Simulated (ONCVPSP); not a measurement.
# Reading a pseudo-wave (Po)

Columns: radius, all-electron u(r) and pseudo u(r) of the 5p shell (level -107.84 eV) of polonium in the configuration [Kr] 4d10 4f14 5s2 5p6 5d10 6s1 6p5; PBEsol, scalar-relativistic, ONCV scheme, ONCVPSP 4.0.1.

```
r (bohr)  all-electron  pseudo
   0.088        0.2718  0.0122
   0.175        0.1806  0.0554
   0.262       -0.5619  0.1457
   0.350       -0.6336  0.2966
   0.438       -0.1889  0.5021
   0.525        0.3633  0.7323
   0.612        0.8128  0.9501
   0.700        1.0978  1.1184
   0.788        1.2257  1.2096
   0.875        1.2357  1.2194
   0.962        1.1703  1.1620
   1.050        1.0612  1.0586
   1.138        0.9333  0.9327
   1.225        0.8040  0.8037
   1.312        0.6811  0.6809
   1.400        0.5685  0.5683
   1.487        0.4706  0.4705
   1.575        0.3856  0.3854
   1.662        0.3146  0.3145
   1.750        0.2546  0.2545
   1.838        0.2052  0.2051
   1.925        0.1652  0.1651
   2.012        0.1325  0.1325
   2.100        0.1058  0.1058
   2.188        0.0843  0.0842
   2.275        0.0672  0.0671
```

(1) How many radial nodes do the two functions have?

(2) At about which radius was the pseudo-wave matched?

(3) Is the pseudo-wave norm-conserving?

Answers

(1) The all-electron 5p function has n − l − 1 = 3 (the table is too coarse to show those close to the nucleus); the pseudo-wave has 0, since the states of the same l below it are removed with the core.

(2) 1.25 bohr, where the columns begin to agree (steps of 0.09 bohr).

(3) Yes: the ONCV scheme keeps the norm inside the radius equal to the all-electron one, which fixes the energy derivative of the logarithmic derivative at the level.

Run time: the ONCVPSP run behind this took 5 s on one thread (processor not recorded).
